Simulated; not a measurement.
One change: `OB(O)c1cccs1` becomes `Clc1cccs1`.

PBE0-D4/def2-TZVP geometries, multiplicity 1. Each molecule was computed in one conformer, which needn't be the lowest.

```tsv
property	`OB(O)c1cccs1`
HOMO–LUMO gap (B3LYP/def2-TZVPP) / eV	5.63
HOMO–LUMO gap (PBE/def2-TZVPP) / eV	4.19
HOMO energy (B3LYP/def2-TZVPP) / eV	-6.77
HOMO–LUMO gap (PBE0/def2-TZVPP) / eV	6.04
HOMO energy (ωB97M-V/def2-TZVPP) / eV	-9.09
size of the dipole moment (B3LYP/def2-TZVPP) / D	1.71
```

**Question.** Give the same properties after the change, and the shifts. (Estimate.)

**Answer.** The calculation gave: 
```
                                        property  `Clc1cccs1`  shift
           HOMO–LUMO gap (B3LYP/def2-TZVPP) / eV         5.66   0.03
             HOMO–LUMO gap (PBE/def2-TZVPP) / eV         4.18  -0.01
             HOMO energy (B3LYP/def2-TZVPP) / eV        -6.53   0.24
            HOMO–LUMO gap (PBE0/def2-TZVPP) / eV         6.07   0.03
           HOMO energy (ωB97M-V/def2-TZVPP) / eV        -8.84   0.25
size of the dipole moment (B3LYP/def2-TZVPP) / D         1.49  -0.22
```

Dipoles are sizes alone; their direction can turn.

B3LYP here is the variant with VWN-RPA as its local correlation; programs differ in this.

Positive LUMOs are unbound, so they and the gaps depend on the basis.

Wall times of runs on species here (9 to 13 atoms): PBE0-D4/def2-TZVPP single point (2 runs), 2.1 to 4.7 s each on 2 threads, plus one NVIDIA H100 GPU for one of the runs; PBE0-D4/def2-TZVP vibrational analysis, 99 s on one NVIDIA H100 GPU, with 2 threads. The processor was AMD EPYC 7R13 (where recorded). Some hosts and some GPUs were shared, and the program was a development build.
